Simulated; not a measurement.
The numbers below are computed, except where a source is named.
Species: Db2+. Configuration: [Rn] 5f14 6d3 (not the ground configuration). Code: a radial shooting solver on a logarithmic mesh with Libxc functionals. Model: scalar-relativistic Kohn-Sham, r2SCAN, spin-unpolarised, spherical densities, finite nucleus; meta-GGA in the generalised Kohn-Sham scheme; Fermi nuclear charge, rms radius 5.96 fm (estimated from 0.836 A^(1/3) + 0.57 fm).

Normalised radial functions P(r) = r R(r), r in bohr:

r              5s       6p
0.001402   0.2806   0.0068
0.0019     0.3165   0.0108
0.002575   0.3456   0.0170
0.003517   0.3597   0.0270
0.004767   0.3458   0.0417
0.00646    0.2894   0.0631
0.008755   0.1756   0.0925
0.01196   -0.0075   0.1302
0.01621   -0.2324   0.1687
0.02197   -0.4407   0.1943
0.02978   -0.5174   0.1812
0.04068   -0.3242   0.0967
0.05513    0.1471  -0.0596
0.07471    0.6371  -0.2233
0.1013     0.6370  -0.2489
0.1383    -0.1335  -0.0181
0.1875    -0.9567   0.3020
0.2541    -0.6767   0.3067
0.3444     0.7071  -0.1479
0.4704     1.6882  -0.5311
0.6376     1.3301  -0.2068
0.8641     0.5196   0.5504
1.171      0.1012   0.9902
1.6        0.0083   0.8425
2.168      0.0003   0.4413
2.939      0.0000   0.1422
3.983      0.0000   0.0255
5.441      0.0000   0.0020
7.374      0.0000   0.0001

5s: eigenvalue -572.56 eV, 4 radial nodes at r = 0.0118, 0.0508, 0.133, 0.299 bohr, <r> = 0.517 bohr, 90 % of the charge inside 0.728 bohr. 6p: eigenvalue -53.682 eV, 4 radial nodes at r = 0.0497, 0.141, 0.317, 0.696 bohr, <r> = 1.41 bohr, 90 % of the charge inside 2.03 bohr.

Timing: the run behind this took 0.21 s (wall time) on one thread (processor not recorded).
